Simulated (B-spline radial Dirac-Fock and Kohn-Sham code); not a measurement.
Calculated with a radial finite-basis atomic code, using multi-electron Dirac-Fock with separately optimised hole states, Breit and Lamb-shift corrections added in first order. Correlation energy is missing from these numbers.

Question: Identify the element and charge state from the binding energies below (tabulated ground configuration; the least bound level is included).

| level | binding energy (eV) |
| --- | --- |
| K | 96690.8 |
| L1 | 23463.1 |
| L2,3 | 21546.6 |

Answer: Pb⁷⁵⁺: Z = 82 with 7 electrons, [He] 2s2 2p3. The hydrogen-like estimate √(E/Ry) = 84.3 for the K level lies 2.3 above Z (screening lowers it, relativity raises it); the outermost level, at 21546.6 eV, points to the charge.

Question: An atom or ion in its tabulated ground configuration has these computed binding energies (the last is its least bound level). Which is it?

```tsv
level	binding energy (eV)
1s	37560.2
3s	1413.8
3p1/2	1258.4
3d3/2	914.8
4s	378.3
4p3/2	303.7
5s	128.4
```

Answer: Ba⁸⁺: Z = 56 with 48 electrons, [Kr] 4d10 5s2. The hydrogen-like estimate √(E/Ry) = 52.5 for the K level lies 3.5 below Z (screening lowers it, relativity raises it); the outermost level, at 128.4 eV, points to the charge.

Question: An atom or ion in its tabulated ground configuration has these computed binding energies (the last is its least bound level). Which is it?

```csv
level,binding energy (eV)
2s,8963.4
3d5/2,1491.4
4s,645.6
4p3/2,529.1
4d5/2,388.7
5s,241.6
4f,234.3
```

Answer: Tb¹²⁺: Z = 65 with 53 electrons, [Kr] 4d10 4f5 5s2.

Question: Identify the element and charge state from the binding energies below (tabulated ground configuration; the least bound level is included).

| level | binding energy (eV) |
| --- | --- |
| L1 | 24060.4 |
| L2 | 23197.2 |
| M3 | 4957.6 |
| M5 | 4143.2 |
| O5 | 339.4 |
| P1 | 251.1 |
| P2,3 | 212.3 |

Answer: Am¹³⁺: Z = 95 with 82 electrons, [Xe] 4f14 5d10 6s2 6p2.
